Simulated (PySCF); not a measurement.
Job file and geometry (Å, from GFN2-xTB) of an NMR shielding run on SMILES [SiH2]1CC(F)=C([Se]C)C=C1, C₆H₉FSeSi, PySCF, GIAO PBE0/pcSseg-1 NMR shielding, non-relativistic, gas phase; density fitting, a coarse starting grid and PySCF grid level 2 are the driver's defaults:

```
$ OMP_NUM_THREADS=1 python probes_run.py task.json out

{"job": {"kind": "nmr", "xc": "PBE0", "basis": "pcSseg-1"}, "charge": 0, "multiplicity": 1}
C     -3.246805     0.048176    -0.296803
Se    -2.036778     1.433139    -0.968158
C     -0.342307     0.688662    -0.377694
C      0.017918    -0.530801    -0.792195
F     -0.821183    -1.187551    -1.637039
C      1.219155    -1.329346    -0.450463
Si     2.454911    -0.429130     0.691657
C      1.638172     1.222348     1.006256
C      0.452403     1.543036     0.478513
H     -2.997577    -0.164651     0.739729
H     -4.251092     0.458179    -0.363872
H     -3.165775    -0.845309    -0.908130
H      0.875068    -2.265193    -0.001200
H      1.693064    -1.619174    -1.391847
H      2.628520    -1.193765     1.933713
H      3.747926    -0.283767     0.012180
H      2.127727     1.953593     1.633830
H     -0.002107     2.507872     0.679866
```

Problem. What does the program print?

Solution. 
```
coarse grid: 72376 points
cycle   1  E = -3023.7433519499  dE =  1.350e-01  |g| = 8.604e-01  |ddm| = 4.292e+00
cycle   2  E = -3023.6909341159  dE =  5.242e-02  |g| = 8.605e-01  |ddm| = 1.113e+00
cycle   3  E = -3023.8078248778  dE = -1.169e-01  |g| = 2.366e-01  |ddm| = 8.230e-01
cycle   4  E = -3023.8198127521  dE = -1.199e-02  |g| = 8.103e-02  |ddm| = 2.695e-01
cycle   5  E = -3023.8213650530  dE = -1.552e-03  |g| = 1.751e-02  |ddm| = 9.695e-02
cycle   6  E = -3023.8214297322  dE = -6.468e-05  |g| = 5.238e-03  |ddm| = 2.211e-02
cycle   7  E = -3023.8214350825  dE = -5.350e-06  |g| = 1.620e-03  |ddm| = 6.318e-03
final grid: 152200 points
cycle   8  E = -3023.8214169504  dE =  5.875e-07  |g| = 2.414e-03  |ddm| = 5.406e-03
cycle   9  E = -3023.8214152387  dE =  1.712e-06  |g| = 3.790e-03  |ddm| = 6.695e-03
cycle  10  E = -3023.8214183033  dE = -3.065e-06  |g| = 2.957e-04  |ddm| = 4.002e-03
cycle  11  E = -3023.8214183224  dE = -1.913e-08  |g| = 6.177e-05  |ddm| = 3.351e-04
cycle  12  E = -3023.8214183231  dE = -7.194e-10  |g| = 1.855e-05  |ddm| = 6.284e-05
converged SCF energy = -3023.8214183231

GIAO shielding tensors (ppm)
atom      isotropic    diamagn.    paramagn.     s11        s22        s33       span
  0 C      168.468     247.775     -79.307    144.570    172.515    188.320     43.750
  1 Se    1525.578    2996.450   -1470.872   1143.826   1348.220   2084.688    940.861
  2 C       63.096     262.383    -199.286    -12.465     68.599    133.155    145.620
  3 C       13.732     248.228    -234.495    -87.232     60.888     67.541    154.773
  4 F      217.799     477.498    -259.699    138.491    220.566    294.339    155.848
  5 C      176.297     257.358     -81.061    161.953    168.709    198.229     36.276
  6 Si     404.313     880.307    -475.993    383.107    390.461    439.371     56.264
  7 C       71.338     261.179    -189.841    -37.004     70.336    180.684    217.689
  8 C       28.804     248.754    -219.949    -87.403     43.726    130.090    217.494
  9 H       29.629      30.515      -0.886     24.114     27.500     37.271     13.157
 10 H       30.095      27.886       2.209     24.296     26.584     39.404     15.108
 11 H       28.765      30.276      -1.511     22.372     28.261     35.661     13.288
 12 H       29.565      30.856      -1.292     24.481     28.278     35.935     11.454
 13 H       29.542      29.328       0.214     24.394     28.105     36.128     11.734
 14 H       26.923      28.180      -1.256     23.659     24.831     32.280      8.621
 15 H       26.903      27.877      -0.974     23.463     24.842     32.402      8.939
 16 H       26.144      28.961      -2.818     24.660     25.401     28.370      3.710
 17 H       24.459      30.978      -6.519     20.501     22.511     30.365      9.864
```

Relativistic effects, spin–orbit coupling among them, are left out; they matter for Se and for the light atoms bonded to it.

Size and cost of the density-fitted run: 229 basis functions, 110 s wall time on 1 thread of an Arm Neoverse N1, shared host; peak memory 1.1 GiB.
